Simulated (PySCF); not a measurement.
Field gradients at the hydrogen positions

BMe2(S2COMe), C4H9BOS2.
Z-matrix (Å and degrees, PBE0-D3(BJ)/def2-SVP geometry), rows numbered from 1:
```
B 
C   1  1.5918
H   2  1.1008  1  113.84
H   2  1.1035  1  110.00  3  -120.88
H   2  1.1034  1  110.47  3   121.46
C   1  1.5913  2  119.75  3   179.95
H   6  1.1009  1  113.89  2   179.48
H   6  1.1035  1  110.39  2    58.12
H   6  1.1035  1  110.07  2   -59.54
S   1  2.0187  2  111.47  3    47.04
C  10  1.6864  1   80.13  2  -111.39
O  11  1.3074 10  121.43  1   179.81
C  12  1.4195 11  118.62 10  -179.76
S  11  1.6928 10  112.57  1    -0.21
H  13  1.0952 12  106.17 11   178.44
H  13  1.1008 12  110.34 11   -62.00
H  13  1.1007 12  110.38 11    58.85
```

Level: PBE0/pcSseg-1 (PySCF, non-relativistic); Q(2H) = 0.00286 b; rigid geometry, the same for H and D, with no vibrational averaging.

Tabulate Vzz, the asymmetry η and χzz = 234.96 MHz × Q × Vzz for every hydrogen position.

```json
{"atom": "H3", "bonded to": "C2", "bond length (Å)": "1.101", "Vzz (au)": "0.2979", "η": "0.01", "χzz (kHz)": "200"}
{"atom": "H4", "bonded to": "C2", "bond length (Å)": "1.104", "Vzz (au)": "0.2949", "η": "0.01", "χzz (kHz)": "198"}
{"atom": "H5", "bonded to": "C2", "bond length (Å)": "1.103", "Vzz (au)": "0.2952", "η": "0.01", "χzz (kHz)": "198"}
{"atom": "H7", "bonded to": "C6", "bond length (Å)": "1.101", "Vzz (au)": "0.2978", "η": "0.01", "χzz (kHz)": "200"}
{"atom": "H8", "bonded to": "C6", "bond length (Å)": "1.103", "Vzz (au)": "0.2951", "η": "0.01", "χzz (kHz)": "198"}
{"atom": "H9", "bonded to": "C6", "bond length (Å)": "1.104", "Vzz (au)": "0.2950", "η": "0.01", "χzz (kHz)": "198"}
{"atom": "H15", "bonded to": "C13", "bond length (Å)": "1.095", "Vzz (au)": "0.2897", "η": "0.09", "χzz (kHz)": "195"}
{"atom": "H16", "bonded to": "C13", "bond length (Å)": "1.101", "Vzz (au)": "0.2771", "η": "0.10", "χzz (kHz)": "186"}
{"atom": "H17", "bonded to": "C13", "bond length (Å)": "1.101", "Vzz (au)": "0.2767", "η": "0.11", "χzz (kHz)": "186"}
```

A static deuteron (I = 1) shows a doublet split by (3/2)χ, (3/4)χ(1 + η) and (3/4)χ(1 − η) with the field along z, y and x of the gradient. What are these for H3?

With |χ| = 200.2 kHz and η = 0.012: 300, 152 and 148 kHz, to first order and without motion.

Geometry: PBE0-D3(BJ)/def2-SVP, one conformer, isolated molecule. These gradients aren't converged with respect to the basis.

These values come from a run that also computed NMR shieldings. The run took 1.8 min (grids of density and orbitals included) on one thread of an Intel Xeon at 2.50 GHz, on a shared host, and the process peaked at 1.1 GiB of memory.
